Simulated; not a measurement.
[FeCp(C6H5CCH)]+ (C13H11Fe⁺). Total charge 1; singlet. Geometry r2SCAN-D4/def2-SVP, basis def2-TZVP.

```
run  HOMO (eV)  LUMO (eV)
  A      -9.95      -6.56
  B     -11.18      -5.43
  C      -9.98      -6.34
  D      -9.71      -6.77
```

Single mean-field runs in def2-TZVP are fitted with def2-universal-jkfit.

The runs used B97M-V, PBE, PBE0, r2SCAN. Estimate which is which.

A r2SCAN (0 % exact exchange); B PBE0 (25 % exact exchange); C B97M-V (0 % exact exchange); D PBE (0 % exact exchange). Exact exchange lowers occupied and raises empty levels; among semilocal functionals meta-GGAs tend to open the gap a little, and such runs are hard to tell apart. The gap grows from 2.94 eV (PBE) to 5.75 eV (PBE0). The restricted singlet is unstable towards broken spin symmetry in Hartree–Fock (as tested in another run); at r2SCAN-D4/def2-TZVP, PBE0-D4/def2-TZVP, B97M-V/def2-TZVP this wasn't settled.

Time and hardware: 4 timed runs behind this (inputs of 25 atoms) needed 9.5 to 13 s of wall time each, on one NVIDIA H100 GPU, with 2 threads of AMD EPYC 7R13. The hosts and some GPUs were shared with other jobs. The program was a development build.
